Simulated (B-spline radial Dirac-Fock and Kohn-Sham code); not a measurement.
**Compton profile of Rf⁸¹⁺**

System: the Rf⁸¹⁺ ion, configuration [Ar] 3d5 (predicted ground configuration).

Calculated with a radial B-spline solver, using the impulse approximation on Dirac-Fock orbitals of the configuration average with a finite nucleus. pz is in atomic units of momentum; subshell profiles are per electron, for a selection of subshells; open shells are spread over both j values by their weights.

```csv
pz,J total,J 1s1/2,J 3s1/2,J 3p1/2,J 3d5/2
0,0.4939,0.00602,0.0457,0.0266,0.0202
1,0.4929,0.00602,0.0453,0.0266,0.0202
1.2,0.4924,0.00602,0.0450,0.0266,0.0202
1.4,0.4919,0.00602,0.0448,0.0266,0.0202
1.6,0.4912,0.00602,0.0445,0.0266,0.0202
1.8,0.4905,0.00602,0.0442,0.0266,0.0202
2,0.4897,0.00602,0.0439,0.0266,0.0202
2.5,0.4874,0.00602,0.0429,0.0266,0.0202
3,0.4845,0.00601,0.0417,0.0266,0.0202
4,0.4770,0.00600,0.0387,0.0265,0.0202
5,0.4675,0.00599,0.0353,0.0263,0.0202
7,0.4420,0.00597,0.0277,0.0254,0.0201
10,0.3906,0.00591,0.0168,0.0227,0.0197
15,0.2909,0.00577,0.00625,0.0153,0.0173
20,0.2058,0.00559,0.00387,0.00788,0.0130
30,0.1084,0.00511,0.00327,0.00159,0.00500
40,0.06245,0.00454,0.00147,0.00102,0.00154
60,0.02409,0.00336,0.000172,0.000752,0.000150
100,0.006467,0.00163,0.000105,0.000164,3.56e-06
```

J(0) = 0.4939. The 3p3/2 subshell gives the largest part, 25 %.

Mean momentum ⟨p⟩ by subshell (a.u.): 1s1/2 145, 2s1/2 51.5, 2p1/2 65.9, 2p3/2 48.2, 3s1/2 25.9, 3p1/2 30.6, 3p3/2 25.5, 3d3/2 30.3, 3d5/2 29.0.
